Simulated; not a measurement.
The numbers below are computed, except where a source is named.
Fr3+, configuration [Hg] 6p4.

Level of theory: scalar-relativistic Kohn-Sham, LDA (Slater exchange, VWN5 correlation), spin-polarised, spherical densities, finite nucleus; open shells are filled with parallel spins first (spin-orbit coupling, left out, can overturn this in heavy ions); Fermi nuclear charge, rms radius 5.6951 fm (a radial shooting solver on a logarithmic mesh with Libxc functionals).

Energy parts (hartree):
total: -24233.8485
kinetic: 27867.6703
electron-nucleus: -60773.3335
Hartree: 9086.3260
exchange-correlation: -414.5114

Orbitals (lengths in bohr, moments of r in powers of bohr; r(90%) holds 90 % of the orbital's charge):
orbital,occ.,eigenvalue (hartree),<1/r>,r(90%)
1s up,1,-3721.256,111.2,0.0273
1s down,1,-3721.254,111.2,0.0273
2s up,1,-681.7451,26.19,0.0970
2s down,1,-681.7439,26.19,0.0970
2p up,3,-576.9907,22.50,0.0935
2p down,3,-576.9889,22.50,0.0935
3s up,1,-168.9456,9.689,0.236
3s down,1,-168.9440,9.689,0.236
3p up,3,-139.4081,8.635,0.245
3p down,3,-139.4064,8.635,0.245
3d up,5,-111.4375,8.063,0.230
3d down,5,-111.4359,8.063,0.230
4s up,1,-41.62682,4.207,0.502
4s down,1,-41.62444,4.207,0.502
4p up,3,-31.95144,3.746,0.543
4p down,3,-31.94888,3.746,0.543
4d up,5,-21.44163,3.380,0.581
4d down,5,-21.43884,3.380,0.581
4f up,7,-10.02457,3.019,0.622
4f down,7,-10.02161,3.020,0.622
5s up,1,-9.18002,1.845,1.06
5s down,1,-9.17375,1.845,1.06
5p up,3,-6.30828,1.592,1.21
5p down,3,-6.30115,1.593,1.21
5d up,5,-3.14830,1.275,1.52
5d down,5,-3.13542,1.279,1.51
6s up,1,-2.04016,0.7613,2.42
6s down,1,-1.99525,0.7656,2.42
6p up,3,-1.38560,0.6182,2.95
6p down,1,-1.33621,0.6175,2.97

The highest occupied level is 6p down at -36.360 eV. The spin density at the nucleus is -13.51 e/bohr^3 (1s -1.40, 2s 0.38, 3s 0.30, 4s -0.05, 5s -0.30, 6s -12.44). For comparison, the ionisation energy in NIST's Atomic Spectra Database is 39 eV (theoretical). In exact Kohn-Sham theory the highest level is minus the ionisation energy, but local and semilocal functionals leave it too shallow, through self-interaction and a potential that decays too fast; potentials with the right tail come closer. The electron density at the nucleus is 4.44e+06 e/bohr^3 (large components only).

Run on one thread of a shared host, so times are rough (Arm Neoverse N1): 0.36 s of CPU time, 0.36 s wall, 14 iterations on 2259 mesh points.
